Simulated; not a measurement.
Reactions of BrK, SMILES `[K][Br]`.

Program: an electronic-structure code. Geometries: PBE0-D4/def2-TZVP. ΔE: electronic, gas phase. CCSD(T)/CBS adds triple-zeta CCSD(T) − MP2 to the extrapolated MP2 energy (def2 sets, frozen cores). This one scheme is used for every species, atoms too. DFT in def2-TZVPP. Open shells (•) are unrestricted, without spin–orbit coupling. Spin–orbit coupling would lower the free atoms: clearly for Br. def2 core potentials past Kr. For Br, I, K outer-core shells are correlated without core-valence functions, so the limit isn't a true one: a few kJ/mol of doubt a bond, and 10 to 20 or more in all where bonds break to atoms. Scalar relativity is left out up to krypton. One conformer a species, not always the lowest.

```
                                             reaction  PBE-D4 (kJ/mol)  B2PLYP (kJ/mol)  HF/CBS(def2) (kJ/mol)  PBE0-D4 (kJ/mol)
       `[K][Br]` + dimethylamine → `C[N](C)[K]` + HBr              246              266                    313               266
                    `[K][Br]` + H₂O → `[OH][K]` + HBr              166              176                    213               184
`[K][Br]` + `CC[SiH](F)I` → `[K][I]` + `CC[SiH](F)Br`              -19              -25                    -33               -22
                  `[K][Br]` + CH₃OH → `C[O][K]` + HBr              157              171                    209               175
          `[K][Br]` + `O[Si]F` → `[F][K]` + `O[Si]Br`              121              148                    186               139
                                 `[K][Br]` → Br• + K•              377              373                    291               378
                   `[K][Br]` + NH₃ → `[NH2][K]` + HBr              251              265                    301               269
                     `[K][Br]` + H–F → `[F][K]` + HBr               88              100                    128               105
                      `[K][Br]` + HI → `[K][I]` + HBr              -10              -11                    -15               -12
   `[K][Br]` + `B[SiH2]CS` → `[SH][K]` + `B[SiH2]CBr`              107              113                    128               116
```

Question: Give the CCSD(T)/CBS values in the same order. (Best estimate.)

Answer: the program gave: 261, 172, -22, 168, 141, 398, 258, 100, -12, 108 kJ/mol.

Largest T1 diagnostic: 0.015, for `O[Si]F`.

Wall times of runs on species here (2 to 11 atoms): PBE0-D4/def2-TZVPP single point (21 runs), 0.15 to 9.6 s each on 2 to 4 threads; PBE-D4/def2-TZVPP single point (21 runs), 0.2 to 8.5 s each on 2 to 4 threads; CCSD(T)/def2-TZVPP single point (21 runs), 0.25 s to 10 min each on 2 to 4 threads, plus one NVIDIA H100 GPU for 2 of the runs; PBE0-D4/def2-TZVP relaxation (21 runs), 0.76 to 75 s each on 2 to 4 threads, plus one NVIDIA H100 GPU for 2 of the runs; PBE0-D4/def2-TZVP vibrational analysis (18 runs), 0.8 s to 3.8 min each on 2 threads. They ran on various AMD EPYC and Arm Neoverse processors (where recorded). Some hosts and some GPUs were shared, and the program was a development build.
